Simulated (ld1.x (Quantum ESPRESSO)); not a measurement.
**francium: excitation energies, all-electron against PAW**

- Element: francium
- Generator: ld1.x (Quantum ESPRESSO) 7.5
- Type: PAW
- Functional: PBE
- Relativity: scalar-relativistic
- Frozen core: [Xe] 4f14 5d10
- Valence charge: 9
- Reference configuration: 6s2 6p6 6d0 7s0 7p0 (charge +1)
- Partial waves: 6s (bound): rcut 2.25, rcutus 2.65 bohr; 7s (bound, empty): rcut 2.25, rcutus 2.65 bohr; 6p (bound): rcut 2.85, rcutus 3.50 bohr; 7p (bound, empty): rcut 2.85, rcutus 3.50 bohr; 6d (bound, empty): rcut 4.45, rcutus 4.80 bohr; 6d channel at 0.35 Ry: rcut 4.45, rcutus 4.80 bohr
- Local potential: all-electron potential smoothed inside 3.65 bohr (lloc = -1)
- Core correction: Bessel-smoothed model core, default radius (core density twice the valence density)
- Augmentation charge: BESSEL, radius 2.30 bohr

Energies are relative to the spin-unpolarised reference configuration 6s2 6p6 6d0 7s0 7p0; without spin polarisation the order of configurations can differ from experiment. Not all tests gave a result: 2 of 7 tests not solved or not reliable. Left out of the table: 6s2 6p6 6d0.5 7s0.5 7p0 (solver errors, printed error +58 meV); 6s2 6p6 6d1 7s0 7p0 (solver errors, printed error -1.5 eV).

Its overlap operator is not positive definite in a basis up to 400 Ry (lowest eigenvalue s -31.31, p -0.25, d -1.45), so the file is unfit for use: the generalised eigenproblem breaks down once the basis is large enough, and its test numbers describe a broken file.

```
valence configuration  charge  ΔE all-electron (eV)  error AE − PS (meV)
  6s2 6p6 6d0 7s1 7p0       0                -4.036                 -4.0
6s2 6p6 6d0 7s0.5 7p0    +0.5                -2.502                 -1.3
  6s2 6p6 6d0 7s0 7p1       0                -2.429                 +1.8
  6s1 6p6 6d0 7s1 7p0      +1                29.272                 -207
  6s2 6p5 6d0 7s1 7p0      +1                12.241                  -41
```

The ghost test of this file was not conclusive.

The run behind this took 2.6 s on one thread (processor not recorded).
